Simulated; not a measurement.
Program: an electronic-structure code. Geometries: PBE0-D4/def2-TZVP. ΔE: electronic, gas phase. CCSD(T)/CBS is the MP2 limit (def2-TZVPP, def2-QZVPP) plus CCSD(T) − MP2 in def2-TZVPP, frozen cores. Functionals use def2-TZVPP. B3LYP here is the variant with VWN-RPA as its local correlation; programs differ in this. For Ga outer-core shells are correlated without core-valence functions, which leaves a few kJ/mol of doubt a bond. Scalar relativity is left out up to krypton. One conformer a species, not always the lowest.

Reaction (formal exchange of groups at the Si–Si bond): `CO[Si](N)(F)[SiH3]` + `[NH2][GaH2]` → `[NH2][GaH][SiH3]` + `CO[SiH](N)F`

```json
{"level": "r2SCAN-D4", "ΔE (kcal/mol)": "-6.4", "difference from CCSD(T)/CBS": "1.0"}
{"level": "PBE0-D4", "ΔE (kcal/mol)": "-6.1", "difference from CCSD(T)/CBS": "1.3"}
{"level": "B3LYP-D4", "ΔE (kcal/mol)": "-6.3", "difference from CCSD(T)/CBS": "1.1"}
{"level": "ωB97X-V", "ΔE (kcal/mol)": "-6.0", "difference from CCSD(T)/CBS": "1.4"}
{"level": "B2PLYP", "ΔE (kcal/mol)": "-7.4", "difference from CCSD(T)/CBS": "0.0"}
{"level": "PBE", "ΔE (kcal/mol)": "-6.3", "difference from CCSD(T)/CBS": "1.1"}
{"level": "r2SCAN", "ΔE (kcal/mol)": "-6.7", "difference from CCSD(T)/CBS": "0.7"}
{"level": "B3LYP", "ΔE (kcal/mol)": "-7.4", "difference from CCSD(T)/CBS": "0.0"}
{"level": "HF/def2-TZVPP", "ΔE (kcal/mol)": "-7.9", "difference from CCSD(T)/CBS": "-0.5"}
{"level": "MP2/def2-TZVPP", "ΔE (kcal/mol)": "-7.5", "difference from CCSD(T)/CBS": "-0.1"}
{"level": "SCS-MP2/def2-TZVPP", "ΔE (kcal/mol)": "-7.5", "difference from CCSD(T)/CBS": "-0.1"}
{"level": "CCSD/def2-TZVPP", "ΔE (kcal/mol)": "-7.4", "difference from CCSD(T)/CBS": "0.0"}
{"level": "HF/def2-QZVPP", "ΔE (kcal/mol)": "-7.8", "difference from CCSD(T)/CBS": "-0.4"}
{"level": "SCS-MP2/def2-QZVPP", "ΔE (kcal/mol)": "-7.5", "difference from CCSD(T)/CBS": "-0.1"}
{"level": "HF/CBS(def2)", "ΔE (kcal/mol)": "-7.8", "difference from CCSD(T)/CBS": "-0.4"}
{"level": "CCSD/CBS(def2)", "ΔE (kcal/mol)": "-7.7", "difference from CCSD(T)/CBS": "-0.3"}
{"level": "CCSD(T)/CBS", "ΔE (kcal/mol)": "-7.4", "difference from CCSD(T)/CBS": "0"}
```

Largest T1 diagnostic among the species: 0.015.

The D4 term adds +1.2 kcal/mol with B3LYP and +0.7 kcal/mol with PBE0; it sums over pairs of atoms, weighted by their polarisabilities, and B3LYP, whose exchange is more repulsive, gets the larger term.

CCSD(T)/CBS has its own doubt, a few kJ/mol and more with outer-core shells, so smaller differences from it don't rank the levels.

Wall-clock times of runs on species here (6 to 14 atoms): PBE0-D4/def2-TZVPP single point (4 runs), 0.45 to 3.7 s each on 2 to 4 threads, plus one NVIDIA H100 GPU for one of the runs; wB97X-V/def2-TZVPP single point (4 runs), 1 to 9.5 s each on 2 to 4 threads, plus one NVIDIA H100 GPU for one of the runs; CCSD(T)/def2-TZVPP single point (4 runs), 2.7 to 94 s each on 2 to 4 threads, plus one NVIDIA H100 GPU for one of the runs; PBE0-D4/def2-TZVP vibrational analysis (3 runs), 11 s to 1.8 min each on 2 to 4 threads. They ran on various AMD EPYC and Arm Neoverse processors (where recorded). Some hosts and some GPUs were shared, and the program was a development build.
